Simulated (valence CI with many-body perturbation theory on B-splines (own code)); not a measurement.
The numbers below are computed, except where a source is named.
Level structure of Sg⁵⁵⁺

Level of theory: configuration interaction combined with many-body perturbation theory (CI+MBPT): five valence electrons over a frozen Dirac-Fock core [Kr] 4d10, a basis of 7 s, 7 p, 7 d, 7 f, 4 g, 2 h functions for each j, with the one-electron correlation potential Σ1 (screened to all orders), the two-electron term Σ2, the three-electron term Σ3, Breit, model QED; selected single and double excitations, second order for the rest, scaled by the run's own slope (own B-spline code, finite nucleus).

No measured spectrum was set against this ion. As an estimate, large intervals hold to a few tenths of a per cent, small ones and those within an open d or f shell to about a per cent. Among the levels kept, up to 920 cm⁻¹ of a level comes from second order outside the variational space, and about a tenth of that is noise between levels of different J, which matters for small intervals. Only levels of the ground parity were solved; by the run's estimate the other parity begins above the list, which can be wrong where configurations are misplaced. The start configuration was taken from a lighter ion of the sequence.

Levels 91 to 135 of 193, with energies above the lowest level, (4f5/2^5) J=5/2. "Leading %" is the weight of the configuration and term that name the level; weights of strongly mixed levels are sums over their largest components and can fall short. In the jj column 3d3/2^4 stands for four electrons in 3d with j = 3/2.

```csv
No.,Configuration,Term,J,E (cm⁻¹),Leading %,g,Second component,Leading jj
91,4f5,2O°,23/2,814570,100,1.034,,4f5/2^2 4f7/2^3 (100 %)
92,4f5,2H°,11/2,814710,38,1.034,24 % 4f5 4I°,4f5/2^2 4f7/2^3 (96 %)
93,4f5,2D°,3/2,817080,28,1.423,26 % 4f5 6P°,4f5/2^2 4f7/2^3 (94 %)
94,4f5,4F°,5/2,819130,25,1.084,17 % 4f5 4G°,4f5/2^2 4f7/2^3 (93 %)
95,4f5,2L°,15/2,819500,41,1.048,38 % 4f5 4I°,4f5/2^2 4f7/2^3 (98 %)
96,4f5,2H°,9/2,828400,28,1.068,27 % 4f5 4F°,4f5/2^2 4f7/2^3 (90 %)
97,4f5,4I°,13/2,831620,52,1.072,22 % 4f5 2I°,4f5/2^2 4f7/2^3 (96 %)
98,4f5,4G°,5/2,835270,24,1.053,20 % 4f5 2D°,4f5/2^2 4f7/2^3 (83 %)
99,4f5,2F°,7/2,835410,40,1.067,21 % 4f5 4F°,4f5/2^2 4f7/2^3 (95 %)
100,4f5,2D°,3/2,839080,33,0.970,24 % 4f5 2P°,4f5/2^3 4f7/2^2 (60 %)
101,4f5,2L°,17/2,846620,86,1.047,6 % 4f5 4L°,4f5/2^2 4f7/2^3 (97 %)
102,4f5,4I°,9/2,847120,35,0.972,17 % 4f5 4G°,4f5/2^2 4f7/2^3 (88 %)
103,4f5,2H°,11/2,847960,35,1.031,25 % 4f5 2I°,4f5/2^2 4f7/2^3 (94 %)
104,4f5,2G°,7/2,848070,45,1.002,21 % 4f5 2F°,4f5/2^2 4f7/2^3 (90 %)
105,4f5,4F°,3/2,849330,30,0.946,27 % 4f5 2D°,4f5/2^2 4f7/2^3 (86 %)
106,4f5,4H°,13/2,851580,42,1.090,26 % 4f5 4K°,4f5/2^2 4f7/2^3 (96 %)
107,4f5,2I°,11/2,853700,45,1.017,16 % 4f5 2H°,4f5/2^2 4f7/2^3 (97 %)
108,4f5,2F°,5/2,855220,30,1.038,23 % 4f5 2D°,4f5/2^2 4f7/2^3 (59 %)
109,4f5,2K°,15/2,866600,52,1.065,28 % 4f5 4K°,4f5/2^2 4f7/2^3 (95 %)
110,4f5,4G°,9/2,869570,27,1.041,24 % 4f5 2H°,4f5/2^2 4f7/2^3 (92 %)
111,4f5,4G°,7/2,877800,34,1.177,31 % 4f5 4D°,4f5/2^2 4f7/2^3 (94 %)
112,4f5,2K°,13/2,886640,29,1.035,25 % 4f5 2I°,4f5/2^2 4f7/2^3 (96 %)
113,4f5,2F°,5/2,888490,59,0.976,19 % 4f5 2D°,4f5/2^2 4f7/2^3 (76 %)
114,4f5,4H°,7/2,889180,27,1.130,19 % 4f5 6P°,4f5/2^2 4f7/2^3 (91 %)
115,4f5,2I°,11/2,889970,42,1.050,21 % 4f5 4H°,4f5/2^2 4f7/2^3 (92 %)
116,4f5,2M°,17/2,891830,51,1.045,44 % 4f5 4K°,4f5/2^2 4f7/2^3 (97 %)
117,4f5,2H°,9/2,894710,49,0.998,19 % 4f5 4G°,4f5/2^2 4f7/2^3 (90 %)
118,4f5,2I°,13/2,902410,41,1.042,36 % 4f5 2K°,4f5/2^2 4f7/2^3 (96 %)
119,4f5,2P°,1/2,904560,59,1.079,26 % 4f5 4P°,4f5/2^2 4f7/2^3 (98 %)
120,4f5,2M°,19/2,910800,94,1.040,4 % 4f5 2N°,4f5/2^2 4f7/2^3 (98 %)
121,4f5,2F°,5/2,912920,49,1.022,12 % 4f5 4G°,4f5/2^2 4f7/2^3 (80 %)
122,4f5,2K°,15/2,915080,72,1.063,22 % 4f5 4K°,4f5/2^2 4f7/2^3 (94 %)
123,4f5,4H°,11/2,925840,38,1.068,34 % 4f5 2H°,4f5/2^2 4f7/2^3 (96 %)
124,4f5,4F°,9/2,926870,37,1.119,29 % 4f5 4H°,4f5/2^2 4f7/2^3 (96 %)
125,4f5,4F°,3/2,927090,50,0.862,32 % 4f5 4D°,4f5/2^2 4f7/2^3 (98 %)
126,4f5,2H°,9/2,936760,40,1.050,24 % 4f5 4F°,4f5/2^2 4f7/2^3 (86 %)
127,4f5,2P°,1/2,943730,44,0.657,42 % 4f5 4D°,4f5/2^2 4f7/2^3 (87 %)
128,4f5,2D°,3/2,951960,58,1.032,13 % 4f5 2P°,4f5/2^2 4f7/2^3 (81 %)
129,4f5,2F°,7/2,952660,44,1.035,36 % 4f5 2G°,4f5/2^2 4f7/2^3 (88 %)
130,4f5,4I°,11/2,953880,48,1.011,24 % 4f5 2H°,4f5/2^2 4f7/2^3 (95 %)
131,4f5,4D°,5/2,956220,32,1.149,22 % 4f5 4F°,4f5/2^2 4f7/2^3 (85 %)
132,4f5,4I°,15/2,958780,43,1.077,42 % 4f5 2L°,4f5/2^2 4f7/2^3 (83 %)
133,4f5,2K°,13/2,961470,44,1.020,41 % 4f5 2I°,4f5/2^2 4f7/2^3 (94 %)
134,4f5,2G°,7/2,974660,42,0.983,19 % 4f5 4F°,4f5/2^2 4f7/2^3 (96 %)
135,4f5,2H°,9/2,979620,43,1.039,22 % 4f5 4F°,4f5/2^2 4f7/2^3 (95 %)
```

Where two levels of one J and parity lie close, their mixing, g and order are uncertain.

Time and hardware: the calculation behind this took 6 min of wall time on one thread of Intel Xeon at 2.3 GHz. The host was shared with other jobs.
